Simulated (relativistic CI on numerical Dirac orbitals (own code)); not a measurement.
**Line list: Electric-dipole lines, Lr**

Calculated at this level of theory: Dirac-Coulomb-Breit CI, separate exchange-only KLI orbitals for each configuration, a model potential for QED, valence Slater integrals scaled by 0.85, P86 correlation energy added to each configuration (own radial code, finite nucleus).

Configurations in the expansion (outside the closed core [Rn] 5f14): 7s2 7p, 7s2 6d, 7s2 7d, 7s2 8s, 7s 6d2, 7s 7p2, 7s2 9s, 7s2 8p, 7s2 9p, 7s2 8d, 7s2 10s, 7s 7p 6d, 7s2 7f, 7s2 5g, 7s2 10p, 7s2 9d, 7s2 8f, 7s2 10d, 7s 6d 7d, 7p 6d2, 6d3, 6d2 7d, 6d2 8s, 6d2 9s, 6d2 8p. Double excitations out of closed p, d and f shells are left out; levels of such configurations are missing from the list, as are those of other unlisted configurations, and high levels can miss mixing partners.

| λ vac (nm) | Lower | Upper | A (s⁻¹) | gf | Branching (%) |
| --- | --- | --- | --- | --- | --- |
| 266.53 | 7s2 7p 2P°_1/2 [1] | 7s 6d2 2P_1/2 [38] | 1.30e+08 | 2.77e-01 | 83.2 |
| 285.29 | 7s2 6d 2D_3/2 [2] | 7s2 7f 2F°_5/2 [50] | 1.41e+08 | 1.03e+00 | 87.7 |
| 285.54 | 7s2 7p 2P°_1/2 [1] | 7s 6d2 4P_1/2 [34] | 1.26e+08 | 3.08e-01 | 94.2 |
| 288.20 | 7s2 6d 2D_3/2 [2] | 7s2 10p 2P°_1/2 [49] | 7.94e+07 | 1.98e-01 | 94.7 |
| 293.54 | 7s2 6d 2D_3/2 [2] | 7s 7p 6d 2F°_5/2 [46] | 7.23e+07 | 5.60e-01 | 78.6 |
| 303.15 | 7s2 6d 2D_3/2 [2] | 7s 7p 6d 2D°_3/2 [42] | 3.00e+08 | 1.65e+00 | 75.5 |
| 303.51 | 7s2 6d 2D_5/2 [3] | 7s2 10p 2P°_3/2 [51] | 7.91e+06 | 4.37e-02 | 43.7 |
| 305.40 | 7s2 7p 2P°_1/2 [1] | 7s 6d2 2D_3/2 [31] | 1.41e+08 | 7.87e-01 | 98.9 |
| 309.58 | 7s2 6d 2D_5/2 [3] | 7s2 7f 2F°_7/2 [48] | 8.28e+07 | 9.52e-01 | 96.2 |
| 310.48 | 7s2 6d 2D_3/2 [2] | 7s2 9p 2P°_3/2 [36] | 2.95e+07 | 1.71e-01 | 57.6 |
| 311.33 | 7s2 6d 2D_5/2 [3] | 7s 7p 6d 2F°_7/2 [47] | 1.32e+08 | 1.53e+00 | 99.3 |
| 315.08 | 7s2 6d 2D_3/2 [2] | 7s2 9p 2P°_1/2 [35] | 3.17e+07 | 9.44e-02 | 61.9 |
| 323.85 | 7s2 6d 2D_5/2 [3] | 7s 7p 6d 2D°_3/2 [42] | 9.51e+07 | 5.98e-01 | 23.9 |
| 332.23 | 7s2 6d 2D_5/2 [3] | 7s2 9p 2P°_3/2 [36] | 5.57e+05 | 3.69e-03 | 1.1 |
| 332.40 | 7s2 6d 2D_3/2 [2] | 7s 7p 6d 2F°_5/2 [33] | 1.07e+08 | 1.07e+00 | 47.8 |
| 345.12 | 7s2 7p 2P°_3/2 [4] | 7s 6d2 4P_3/2 [37] | 1.61e+05 | 1.15e-03 | 0.4 |
| 357.45 | 7s2 6d 2D_5/2 [3] | 7s 7p 6d 2F°_5/2 [33] | 1.17e+08 | 1.35e+00 | 52.2 |
| 367.65 | 7s2 6d 2D_3/2 [2] | 7s 7p 6d 4P°_5/2 [29] | 4.20e+07 | 5.10e-01 | 99.4 |
| 375.51 | 7s2 7p 2P°_1/2 [1] | 7s 7p2 4P_3/2 [13] | 1.87e+06 | 1.59e-02 | 81.9 |
| 381.88 | 7s2 6d 2D_3/2 [2] | 7s 7p 6d 4P°_3/2 [27] | 8.41e+06 | 7.36e-02 | 92.3 |
| 387.69 | 7s2 7p 2P°_3/2 [4] | 7s 6d2 2D_5/2 [32] | 3.64e+07 | 4.92e-01 | 97.4 |
| 412.03 | 7s2 7p 2P°_3/2 [4] | 7s 6d2 2D_3/2 [31] | 5.95e+05 | 6.06e-03 | 0.4 |
| 414.41 | 7s2 6d 2D_3/2 [2] | 7s 7p 6d 4D°_5/2 [19] | 9.29e+06 | 1.43e-01 | 72.1 |
| 420.70 | 7s2 6d 2D_3/2 [2] | 7s 7p 6d 2D°_3/2 [18] | 4.70e+07 | 4.99e-01 | 99.6 |
| 422.12 | 7s2 6d 2D_3/2 [2] | 7s2 8p 2P°_1/2 [17] | 8.06e+06 | 4.30e-02 | n/a |
| 427.69 | 7s2 7p 2P°_1/2 [1] | 7s 7p2 4P_1/2 [8] | 4.00e+07 | 2.19e-01 | 60.0 |
| 454.08 | 7s2 6d 2D_5/2 [3] | 7s 7p 6d 4D°_5/2 [19] | 3.59e+06 | 6.65e-02 | 27.8 |
| 459.85 | 7s2 6d 2D_3/2 [2] | 7s 7p 6d 4D°_3/2 [12] | 8.72e+06 | 1.11e-01 | 82.6 |
| 472.58 | 7s2 6d 2D_3/2 [2] | 7s 7p 6d 4P°_5/2 [10] | 6.27e+06 | 1.26e-01 | 32.0 |
| 524.86 | 7s2 6d 2D_5/2 [3] | 7s 7p 6d 4P°_5/2 [10] | 1.33e+07 | 3.30e-01 | 68.0 |
| 528.70 | 7s2 7p 2P°_3/2 [4] | 7s 6d2 4F_5/2 [15] | 3.13e+05 | 7.87e-03 | n/a |
| 543.31 | 7s2 7p 2P°_3/2 [4] | 7s 6d2 4F_3/2 [14] | 1.16e+04 | 2.06e-04 | n/a |
| 544.35 | 7s2 6d 2D_5/2 [3] | 7s 7p 6d 4F°_7/2 [9] | 1.77e+06 | 6.28e-02 | 100.0 |
| 595.68 | 7s2 6d 2D_3/2 [2] | 7s 7p 6d 4F°_5/2 [6] | 3.20e+06 | 1.02e-01 | 70.7 |
| 621.29 | 7s 7p 6d 4F°_5/2 [6] | 7s 6d2 2G_7/2 [41] | 3.16e+05 | 1.46e-02 | 55.7 |
| 621.69 | 7s 7p 6d 4F°_5/2 [6] | 7s2 8d 2D_5/2 [40] | 1.60e+05 | 5.56e-03 | 0.2 |
| 670.80 | 7s2 7p 2P°_3/2 [4] | 7s 7p2 4P_1/2 [8] | 2.66e+07 | 3.59e-01 | 40.0 |
| 681.21 | 7s2 6d 2D_5/2 [3] | 7s 7p 6d 4F°_5/2 [6] | 1.33e+06 | 5.55e-02 | 29.3 |
| 689.51 | 7s2 6d 2D_3/2 [2] | 7s 7p 6d 4F°_3/2 [5] | 2.78e+06 | 7.92e-02 | 97.2 |
| 734.37 | 7s 7p2 4P_1/2 [8] | 7s2 9p 2P°_3/2 [36] | 7.84e+05 | 2.54e-02 | 1.5 |
| 806.76 | 7s2 6d 2D_5/2 [3] | 7s 7p 6d 4F°_3/2 [5] | 7.87e+04 | 3.07e-03 | 2.8 |
| 895.61 | 7s 7p 6d 4F°_5/2 [6] | 7s 6d2 2D_3/2 [31] | 6.48e+04 | 3.12e-03 | 0.0 |
| 976.74 | 7s 6d2 4P_5/2 [20] | 7s2 7f 2F°_7/2 [48] | 7.55e+05 | 8.64e-02 | 0.9 |

Terms are leading LS components. Brackets give the number of a level in order of energy, since labels repeat. The list gives strong lines, with weight on those to low levels, without lines whose two gauges differ by over a factor of 2.5, among the lowest 52 of 316 levels, so that lines to higher ones, which can be the strongest, are missing, and without lines across small gaps between configurations, and without 37 lines that miss the measured interval by over 3.5 %, start from a term whose rates miss tabulated ones by over 60 %, have gauges far apart or, lacking measured levels, span too small a gap for the errors found; lines with a level outside our table were not tested and can miss by more. Levels whose partners in the same complex of configurations lie outside the list can be far off, and so can their lines. Rates are taken at the computed energies, electric ones in the length gauge.

For a near-neutral ion this model can misplace configurations by up to about 10,000 cm⁻¹ (more where the count of f electrons changes) and terms by 10 to 25 % of their spread. Rates follow the energies as ν³ (E1, M1) or ν⁵ (E2), so they and the lifetimes can be off by large factors. The fine structure of a lone outer electron comes out too small, for d and f at times inverted, and misplaced configurations move strength between like terms.

LS names give the leading component of a level, which can be under half, so a name can repeat, a term be missing and a line seem to break the LS rules.

The run behind this took 4.7 s (wall time) on one thread of Arm Neoverse V1. The host was shared with other jobs, which can slow a run.
